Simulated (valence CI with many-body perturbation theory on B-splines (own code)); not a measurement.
Questions on Hs XCV

Level of theory: valence CI with perturbative core correlation (CI+MBPT): four valence electrons over a frozen Dirac-Fock core [Ne], a basis of 11 s, 11 p, 10 d, 8 f, 5 g, 2 h functions for each j, with the one-electron correlation potential Σ1, the two-electron term Σ2, the three-electron term Σ3, Breit, model QED; selected CI, second order for the rest, scaled by the run's own slope (own B-spline code, finite nucleus).

The last digits are not significant, and no measured levels were compared; by estimate large intervals hold to a few tenths of a per cent, small ones and those within an open d or f shell to about a per cent. Among the levels kept, up to 690 cm⁻¹ of a level comes from second order outside the variational space, and about a tenth of that is noise between levels of different J, which matters for small intervals.

Levels are named by their leading jj configuration (3d3/2^4 stands for four electrons in 3d with j = 3/2), which in mixed levels can hold well under half, so a name can repeat and another be missing.

Rates and lifetimes use the calculated energies. Strong lines usually hold to 10 to 20 %, long lifetimes can be off by a factor of two.

Question: What is the ground level?

Answer: (3s^2 3p1/2^2) J=0, composition 67 % 3s²3p² ³P + 33 % 3s²3p² ¹S.

Question: Among levels below 8727.7 eV, which E1 lines absorb most strongly from the ground level?

Answer: to (3s^2 3p1/2 3d3/2) J=1 at 0.4320 nm, f = 1.81; to (3s 3p1/2^2 4p1/2) J=1 at 0.1458 nm, f = 0.287; to (3s 3p1/2^2 3p3/2) J=1 at 0.4466 nm, f = 0.122.

Question: Name the longest-lived excited levels whose lifetime is computed, and their main decay.

Answer: (3s^2 3p1/2 3p3/2) J=2 at 2436.4 eV lives 114 ps, mostly by E2 to (3s^2 3p1/2^2) J=0; (3s^2 3p1/2 3d3/2) J=2 at 2779.8 eV lives 30.9 ps, mostly by E1 to (3s^2 3p1/2 3p3/2) J=2.

Question: Where does the other parity begin?

Answer: At (3s 3p1/2^2 3p3/2) J=2, 2743.1 eV.

Question: What is the ionisation energy?

Answer: 17464 eV; NIST lists 17500 ± 400 eV (theoretical).

Question: How well does LS coupling describe the low levels?

Answer: Among the lowest 20 levels the leading LS term, summed over configurations, holds 58 % on average. For single configurations the figures are 53 % in LS and 91 % in jj coupling. Terms mix most in the J = 2 level at 3620.7 eV, where the leading one holds 27 %.

Run time: the calculation behind this took 2.4 min of wall time on one thread of Arm Neoverse V1. The host was shared with other jobs, which can slow a run.
